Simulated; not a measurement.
A set of 12 reactions (group exchange), with CCSD(T)/CBS values in kJ/mol:

```tsv
reaction	ΔE
`B[CH2][GeH2][NH2]` + SiH₄ → `B[CH2][GeH2][SiH3]` + NH₃	-16.3
`B[O][AlH][CH3]` + BH₃ → `B[O][AlH][BH2]` + CH₄	23.9
`C[O][SnH2][CH]=N` + `C=C/C=C\O` → `C[O][SnH2][OH]` + `C=CC=CC=N`	-115.3
`BC(=N)CS` + `C=C(F)[SiH3]` → `B/C=C(\F)[SiH3]` + `N=CCS`	-14.8
`[CH3][Ge]([CH3])([CH3])[C]#N` + `[F][AlH][F]` → `N#[C][Al]([F])[F]` + `[CH3][GeH]([CH3])[CH3]`	-8.7
`[NH2][GeH2][Si](N)(O)O` + `NCN` → `N[CH2][GeH2][NH2]` + `N[Si](N)(O)O`	-108.2
`BO[SiH](C)F` + CH₄ → `BO[SiH](C)C` + H–F	154.7
`[GeH3][Al]1[CH2][SiH2]1` + `C[SiH3]` → `C[SiH2][Al]1[CH2][SiH2]1` + GeH₄	27.9
`[OH][Al]([Cl])[Br]` + `CC(F)F` → `[OH][Al]([F])[Br]` + `CC(F)Cl`	-12.1
`CC[SiH2][AlH2]` + `C#CCOCF` → `C#C[SiH2][AlH2]` + `CCCOCF`	-42.5
`C=CCCC=C` + `CCC` → `C=CCCCC` + `C=CC`	-0.3
`CC(O)S` + `CN1BC1` → `CCN1BC1` + `OCS`	6.8
```

Computed with an electronic-structure code on PBE0-D4/def2-TZVP structures; ΔE is electronic, products minus reactants. CBS: MP2 limit from def2 TZ/QZ plus the TZ coupled-cluster correction, frozen cores. This one scheme is used for every species. Double bonds are as drawn, so ΔE can hold a change between cis and trans. DFT in def2-TZVPP. B3LYP here is the variant with VWN-RPA as its local correlation; programs differ in this. Elements past krypton have def2 core potentials. For Br, Ge, Sn outer-core shells are correlated without core-valence functions, which leaves a few kJ/mol of doubt a bond. Scalar relativity is left out up to krypton. One conformer a species, not always the lowest. Close contacts that the SMILES don't draw, and that count in the energies: S···B 2.14 Å in `BC(=N)CS`.

Task: Give the mean, mean absolute and largest difference (level minus CCSD(T)/CBS, kJ/mol) for: PBE-D4, ωB97X-V, ωB97M-V, B2PLYP, PBE, r2SCAN, PBE0, B3LYP, MP2/def2-TZVPP, CCSD(T)/def2-TZVPP, MP2/def2-QZVPP, HF/CBS(def2), MP2/CBS(def2), CCSD/CBS(def2). (An estimate is asked.)

Result: Computed: 
```json
{"level": "PBE-D4", "mean": "3.4", "mean absolute": "9.4", "largest": "26.2"}
{"level": "ωB97X-V", "mean": "2.9", "mean absolute": "4.0", "largest": "9.6"}
{"level": "ωB97M-V", "mean": "3.1", "mean absolute": "3.2", "largest": "9.6"}
{"level": "B2PLYP", "mean": "1.6", "mean absolute": "3.3", "largest": "11.0"}
{"level": "PBE", "mean": "3.5", "mean absolute": "8.1", "largest": "25.3"}
{"level": "r2SCAN", "mean": "2.7", "mean absolute": "4.3", "largest": "8.4"}
{"level": "PBE0", "mean": "2.7", "mean absolute": "6.0", "largest": "15.1"}
{"level": "B3LYP", "mean": "2.1", "mean absolute": "5.1", "largest": "14.0"}
{"level": "MP2/def2-TZVPP", "mean": "1.0", "mean absolute": "2.6", "largest": "7.2"}
{"level": "CCSD(T)/def2-TZVPP", "mean": "1.4", "mean absolute": "2.0", "largest": "6.1"}
{"level": "MP2/def2-QZVPP", "mean": "0.1", "mean absolute": "3.3", "largest": "7.7"}
{"level": "HF/CBS(def2)", "mean": "0.2", "mean absolute": "13.5", "largest": "-46.2"}
{"level": "MP2/CBS(def2)", "mean": "-0.3", "mean absolute": "3.5", "largest": "-8.2"}
{"level": "CCSD/CBS(def2)", "mean": "-0.3", "mean absolute": "1.9", "largest": "-6.5"}
```

The largest T1 diagnostic in the set is 0.014, for `C[O][SnH2][CH]=N` (customary mark 0.02).

CCSD(T)/CBS is a level of theory with its own doubt, and the functionals carry their triple-zeta basis error, so these figures describe this set and don't rank the functionals.

Wall-clock times of runs on species here (2 to 18 atoms): PBE-D4/def2-TZVPP single point (47 runs), 0.2 to 12 s each on 2 to 4 threads, plus one NVIDIA H100 GPU for 4 of the runs; B97M-V/def2-TZVPP single point (29 runs), 0.45 to 23 s each on 2 to 4 threads, plus one NVIDIA H100 GPU for one of the runs; wB97M-V/def2-TZVPP single point (47 runs), 0.55 to 36 s each on 2 to 4 threads, plus one NVIDIA H100 GPU for 4 of the runs; CCSD(T)/def2-QZVPP single point (9 runs), 0.75 to 53 s each on 2 threads, plus one NVIDIA H100 GPU for 3 of the runs; MP2/def2-QZVPP single point (37 runs), 5 to 56 s each on 2 to 4 threads, plus one NVIDIA H100 GPU for 6 of the runs; PBE0-D4/def2-TZVP vibrational analysis (29 runs), 1.2 s to 6 min each on 2 to 4 threads, plus one NVIDIA H100 GPU for 2 of the runs. They ran on various AMD EPYC, Arm Neoverse and Intel Xeon processors (where recorded). Some hosts and some GPUs were shared, so the times are rough. The program was a development build.
